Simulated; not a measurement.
Program: an electronic-structure code.

input.yaml

```yaml
crystal:
  periodic: [false, false, false]
  atoms:
    - { symbol: Al, position_ang: [-0.246568, -0.464731, -0.314494] }
    - { symbol: Cl, position_ang: [-0.086115, -1.507685, 1.381224] }
    - { symbol: O, position_ang: [0.925965, -0.736728, -1.55846] }
    - { symbol: Si, position_ang: [2.446297, -1.23583, -1.189369] }
    - { symbol: H, position_ang: [2.288136, -2.581044, -0.535389] }
    - { symbol: H, position_ang: [3.205272, -1.087817, -2.412992] }
    - { symbol: H, position_ang: [3.382326, -0.334272, -0.534653] }
    - { symbol: "N", position_ang: [-1.612186, 0.44977, -0.773526] }
    - { symbol: H, position_ang: [-2.453066, 0.745344, -0.201536] }
    - { symbol: H, position_ang: [-1.402636, 1.089327, -1.599336] }
basis:
  gaussian: { orbitals: STO-3G }
hamiltonian:
  xc: b3lyp
md:
  timestep: 0.5
  n_steps: 25
  ensemble: nve
  temperature: 300.0
  initial_velocities: maxwell_boltzmann
  seed: 912851
  temperature_schedule: [{ n_steps: 10, end_temperature: 100.0 }]
```

Launched with:

```bash
$ dft run input.yaml --threads 1 --pin off --max-ram 2048MiB --backend cpu --events-out ev --progress --plain --runs-dir out
```

Question: Does this input run?

Answer: The program refused the input.

```
Error: invalid value for `md.temperature_schedule`: only applies to ensemble: nvt_langevin, nvt_nose_hoover or npt_langevin, whose set-point it moves — drop it or switch ensemble
```

Cost: the B3LYP/STO-3G dynamics run behind this (10 atoms in its input) lasted 0.02 s of wall time on one thread of Arm Neoverse V2. The host was shared with other jobs. The program was a development build.
